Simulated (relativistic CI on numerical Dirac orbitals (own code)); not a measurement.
## Hyperfine structure of Th31+, mass number 229

Calculated at this level of theory: Dirac-Coulomb-Breit CI, orbitals from a KLI potential per configuration, model QED, unscaled Slater integrals (own radial code, finite nucleus).

Configurations in the expansion (outside the closed core [Ar] 3d10): 4s2.4p6.4d10.4f13, 4s2.4p6.4d10.4f12.5s, 4s2.4p6.4d9.4f14, 4s2.4p6.4d10.4f11.5s2, 4s2.4p6.4d10.4f12.5p, 4s2.4p6.4d10.4f11.5s.5p, 4s2.4p6.4d10.4f11.5p2, 4s2.4p6.4d10.4f12.5d, 4s2.4p6.4d10.4f11.5s.5d, 4s2.4p5.4d10.4f14, 4s2.4p6.4d9.4f12.5s2, 4s2.4p6.4d10.4f12.6s, 4s.4p6.4d10.4f14, 4s2.4p6.4d9.4f13.5p, 4s2.4p6.4d8.4f14.5s, 4s2.4p6.4d10.4f12.5g. Levels of other configurations are missing.

Nuclear spin I = 5/2, μ = 0.46 μN, Q = 3.11 b (tables of Stone and Pyykkö). The electronic factors are computed for point nuclear moments, without core polarisation or the Bohr-Weisskopf and QED corrections.

```csv
Level,E (cm⁻¹),A (MHz),B (MHz)
4s2.4p6.4d10.4f13 2F°_7/2,0,875.1,-32100
4s2.4p6.4d10.4f13 2F°_5/2,79916,1642,-29300
4s2.4p6.4d10.4f12.5s 4H_13/2,1168100,18920,-34300
4s2.4p6.4d10.4f12.5s 2H_11/2,1180255,-16500,-32500
4s2.4p6.4d10.4f12.5s 4F_9/2,1182987,26880,4270
4s2.4p6.4d10.4f12.5s 2D_5/2,1227034,46680,20600
4s2.4p6.4d10.4f12.5s 2D_3/2,1227302,-45680,13500
4s2.4p6.4d10.4f12.5s 4H_9/2,1248932,-14810,-26300
```

Levels with J = 0, under 50 % of one LS term, or S terms without an open s electron are left out. Small factors come from cancelling terms and can be off by tens of per cent or more.

At this charge energies of transitions that change n are usually good to better than 1 %, and those within a shell (Δn = 0) to a few per cent.

Q: Give the hyperfine levels of 4s2.4p6.4d10.4f13 2F°_7/2 relative to its centre of gravity.

A: With K = F(F + 1) − I(I + 1) − J(J + 1), E = AK/2 + B[¾K(K + 1) − I(I + 1)J(J + 1)]/[2I(2I − 1)J(2J − 1)]: F = 1: -27070, F = 2: -16130, F = 3: -3173, F = 4: 7675, F = 5: 10900, F = 6: -379.5 MHz.

LS names give the leading component of a level, which can be under half, so a name can repeat, a term be missing and a line seem to break the LS rules.

Run time: the calculation behind this took 1.9 s of wall time on one thread (processor not recorded).
